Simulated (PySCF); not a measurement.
# Dy(III) with different ligands

Computed with PySCF 2.14.0, PBE0, def2-SVP on the ligands, density fitting, scalar-relativistic core potentials, no spin-orbit coupling, vacuum. The metal has lcecp-1-SVP with ECP55. Each complex is relaxed within the symmetry of a template of the same shape. Distances are means of the shortest metal–ligand contacts, charges and spins Mulliken's; removal energies are rigid, with the ligand's formal charge and no counterpoise, so too large; for an anion taken off a cation in vacuum most of it is the attraction of opposite charges, and multiply charged cations can part far more cheaply with an electron moved from ligand to metal. lcecp potentials hold a fixed number of 4f electrons in the core, out of states, spins and gaps. Ligands: Cp cyclopentadienyl, NC cyanide bound by N.

```json
{"complex": "Dy(Cp)3", "point group": "C3h", "M–first ligand (Å)": "2.698", "charge on M (e)": "0.71", "dipole (D)": "0.00", "removal of one first-named ligand (eV)": "7.76", "strongest infrared band, degenerate modes summed (cm⁻¹)": "793", "unstable modes (below −25 cm⁻¹)": "0"}
{"complex": "Dy(HCOO)3", "point group": "D3", "M–first ligand (Å)": "2.327", "charge on M (e)": "1.19", "dipole (D)": "0.00", "removal of one first-named ligand (eV)": "9.55", "strongest infrared band, degenerate modes summed (cm⁻¹)": "1678", "unstable modes (below −25 cm⁻¹)": "0"}
{"complex": "Dy(OH)3", "point group": "D3h", "M–first ligand (Å)": "2.047", "charge on M (e)": "1.07", "dipole (D)": "0.01", "removal of one first-named ligand (eV)": "11.26", "strongest infrared band, degenerate modes summed (cm⁻¹)": "375", "unstable modes (below −25 cm⁻¹)": "0"}
```

**Question.** A further member has point group D3h, M–first ligand (Å) 2.198, charge on M (e) 1.38, dipole (D) 0.00, removal of one first-named ligand (eV) 9.04, strongest infrared band, degenerate modes summed (cm⁻¹) 2132, unstable modes (below −25 cm⁻¹) 0. Which complex is it?

**Answer.** Dy(NC)3. Other answers can fit too; this one was computed.

Moved off a saddle point of the template and relaxed again: Dy(HCOO)3. One start shape was tried for each, so a minimum needn't be the lowest isomer.

Run times: 16 timed runs behind this (inputs of 7 to 31 atoms) took 0.9 s to 21 min of wall time each (median 25 s), on 2 to 8 threads of various AMD EPYC, Arm Neoverse and Intel Xeon processors. The hosts were shared, so the times are rough.
